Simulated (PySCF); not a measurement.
Order these species by their calculated properties.

All species are isolated and taken at one optimised geometry, non-relativistic unless stated. Electronic properties by PySCF.

The conformers computed, where there is a choice (atom-mapped SMILES and torsion angles):
- `[CH3:1][O:2]/[C:3]([C:4](=[O:5])[Cl:6])=[C:7](\[CH3:8])[Cl:9]`: C1–O2–C3–C4 -77°, O2–C3–C4–O5 171°
- `[CH3:1][C:2]([CH3:3])([C:4](=[O:5])[Cl:6])[C:7](=[O:8])[Cl:9]`: C1–C2–C4–O5 107°, C1–C2–C7–O8 -14°
- `[N:1]#[C:2][Si@@H:3]([SiH3:4])[CH:5]1[CH2:6][CH2:7]1`: C2–Si3–C5–C6 85°
- `[O:1]=[C:2]([Cl:3])[CH2:4][CH2:5][CH2:6][C:7](=[O:8])[Cl:9]`: O1–C2–C4–C5 -1°, C2–C4–C5–C6 -178°, C4–C5–C6–C7 -67°, C5–C6–C7–O8 1°
- `[SiH3:1][SiH2:2][n:3]1[cH:4][cH:5][cH:6][cH:7]1`: Si1–Si2–N3–C4 -110°

The conformers of `C=C1CCC(F)CC1`, `C[C@@H]1C[C@H](F)[C@@H]2C[C@@H]21` and `C#C[C@H]1C[SiH2]N[SiH2]1` aren't listed.

(1) Rank by HOMO–LUMO gap, highest first (PBE0/def2-SVPD at GFN2-xTB geometries).
A. `C(=C)(C#C)Cl`
B. `C(C(=O)Cl)(C)(C(Cl)=O)C`
C. `C[P@@]1(=N)C[C@H]1[SiH3]`
D. `C1C(C1)[Si@H]([SiH3])C#N`
E. `CO/C(C(=O)Cl)=C(\C)Cl`
F. `C=C1CCC(F)CC1`
G. `O=C(Cl)CCCC(=O)Cl`

(2) Rank by smallest rotational constant, lowest first (GFN2-xTB).
A. `ClC(=C)C#C`
B. `CO/C(C(=O)Cl)=C(\C)Cl`
C. `C1[C@@H]([SiH3])[P@]1(C)=N`
D. `[SiH3][SiH2]n1cccc1`

(3) By how much do the two ends of that ranking differ?

(4) Rank by lowest triplet excitation (Tamm–Dancoff), highest first (TDA PBE0/def2-SVPD at GFN2-xTB geometries).
A. `N#C[Si@@H]([SiH3])C1CC1`
B. `C#CC(=C)Cl`
C. `O=C(Cl)CCCC(=O)Cl`
D. `C[P@@]1(=N)C[C@H]1[SiH3]`
E. `C[C@@H]1C[C@H](F)[C@@H]2C[C@@H]21`
F. `C#C[C@H]1C[SiH2]N[SiH2]1`
G. `C1CC(CCC1=C)F`
H. `C(=O)(Cl)/C(OC)=C(\Cl)C`

(5) Rank by HOMO energy, lowest first (PBE0/def2-SVPD at GFN2-xTB geometries).
A. `C=C1CCC(F)CC1`
B. `CC#CCC#N`
C. `N#C[Si@@H]([SiH3])C1CC1`
D. `C[P@@]1(=N)C[C@H]1[SiH3]`
E. `CO/C(C(=O)Cl)=C(\C)Cl`

(6) Rank by electronic spatial extent ⟨r²⟩ about the centre of nuclear charge, highest first (PBE0/def2-SVPD at GFN2-xTB geometries).
A. `N#C[Si@@H]([SiH3])C1CC1`
B. `O=C(Cl)CCCC(=O)Cl`
C. `C#CC(=C)Cl`
D. `CC#CCC#N`
E. `CC(C)(C(=O)Cl)C(=O)Cl`
F. `CO/C(C(=O)Cl)=C(\C)Cl`
G. `C[P@@]1(=N)C[C@H]1[SiH3]`

(7) Rank by dipole moment, highest first (PBE0/def2-SVPD at GFN2-xTB geometries).
A. `N#C[Si@@H]([SiH3])C1CC1`
B. `C[P@@]1(=N)C[C@H]1[SiH3]`
C. `CC(C)(C(=O)Cl)C(=O)Cl`
D. `CO/C(C(=O)Cl)=C(\C)Cl`
E. `C#CC(=C)Cl`

(8) By how much do the two ends of that ranking differ?

Answers

(1) D (7.73 eV), F (7.47 eV), G (7.25 eV), B (6.90 eV), C (6.52 eV), A (6.04 eV), E (5.34 eV).

(2) B (0.623 GHz), D (0.921 GHz), C (1.358 GHz), A (2.163 GHz).

(3) By 1.540 GHz, between `C#CC(=C)Cl` and `CO/C(C(=O)Cl)=C(\C)Cl`.

(4) E (7.53 eV), A (5.71 eV), F (5.37 eV), D (4.89 eV), C (4.65 eV), G (4.40 eV), B (3.31 eV), H (3.03 eV).

(5) C (-8.44 eV), B (-7.92 eV), E (-7.66 eV), A (-7.36 eV), D (-6.33 eV).

(6) B (2644 bohr²), F (1726 bohr²), E (1435 bohr²), A (1398 bohr²), G (996 bohr²), D (792 bohr²), C (533 bohr²).

(7) A (4.28 D), D (4.10 D), B (3.12 D), C (2.51 D), E (1.52 D).

(8) By 2.76 D, between `N#C[Si@@H]([SiH3])C1CC1` and `C#CC(=C)Cl`.

Run times: 11 timed runs behind this (inputs of 8 to 19 atoms) took 7 to 76 s of wall time each (median 57 s), on one thread of various Arm Neoverse and Intel Xeon processors (where recorded). Some hosts were shared with other jobs, which can slow a run.
